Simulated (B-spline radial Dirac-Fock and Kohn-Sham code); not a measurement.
# X-ray scattering factor of Th⁶⁹⁺

System: Th⁶⁹⁺, configuration [Ar] 3d3.

Input of the calculation (task.json; shells as n, l, electrons):

```json
{"items": [{
  "Z": 90,
  "q": 69,
  "cfg": [[1, 0, 2], [2, 0, 2], [2, 1, 6], [3, 0, 2], [3, 1, 6], [3, 2, 3]],
  "A": 232,
  "rrms": 5.7848,
  "do": ["scatter"],
  "s": [0.0, 0.04, 0.06, 0.07, 0.09, 0.11, 0.14, 0.17, 0.22, 0.27, 0.34, 0.43, 0.54, 0.68, 0.86, 1.08, 1.35, 1.7, 2.14, 2.68, 3.37, 4.24, 5.33],
  "pz": [0, 0.1, 0.2, 0.3, 0.4, 0.5, 0.6, 0.8, 1.0, 1.2, 1.4, 1.6, 1.8, 2.0, 2.5, 3.0, 4.0, 5.0, 7.0, 10.0, 15.0, 20.0, 30.0, 40.0, 60.0, 100.0],
  "hv_scatter": [2000, 5000, 17479.3, 20000, 30000, 50000, 100000, 500000]
}]}
```

Command: `python xray_run.py task.json out`

Level of theory: Dirac-Fock densities; a radial atomic solver. f₀ is the Fourier transform of the spherical electron density, S the Waller-Hartree incoherent function, and s = sin θ/λ. The electron scattering factor follows from the Mott-Bethe formula f_e = 0.023934 Å⁻¹·(Z − f₀)/s².

| s (Å⁻¹) | f₀ | S | f_e (Å) |
| --- | --- | --- | --- |
| 0 | 21.000 | 0.000 | – |
| 0.04 | 20.997 | 0.003 | 1032.204 |
| 0.06 | 20.992 | 0.008 | 458.786 |
| 0.07 | 20.990 | 0.010 | 337.080 |
| 0.09 | 20.983 | 0.017 | 203.933 |
| 0.11 | 20.974 | 0.025 | 136.534 |
| 0.14 | 20.959 | 0.041 | 84.308 |
| 0.17 | 20.939 | 0.061 | 57.194 |
| 0.22 | 20.898 | 0.101 | 34.171 |
| 0.27 | 20.847 | 0.152 | 22.704 |
| 0.34 | 20.757 | 0.241 | 14.336 |
| 0.43 | 20.614 | 0.382 | 8.982 |
| 0.54 | 20.396 | 0.596 | 5.713 |
| 0.68 | 20.054 | 0.928 | 3.620 |
| 0.86 | 19.518 | 1.442 | 2.281 |
| 1.08 | 18.733 | 2.177 | 1.462 |
| 1.35 | 17.619 | 3.193 | 0.951 |
| 1.7 | 16.018 | 4.598 | 0.613 |
| 2.14 | 13.937 | 6.351 | 0.398 |
| 2.68 | 11.557 | 8.305 | 0.261 |
| 3.37 | 9.122 | 10.365 | 0.170 |
| 4.24 | 7.122 | 12.322 | 0.110 |
| 5.33 | 5.767 | 14.070 | 0.071 |

f₀ starts at the number of electrons, 21, and has fallen to half at s ≈ 2.98 Å⁻¹. The sum of ⟨r²⟩ over the electrons is 0.2871 bohr². For an ion f_e diverges as s goes to zero, because of the net charge.
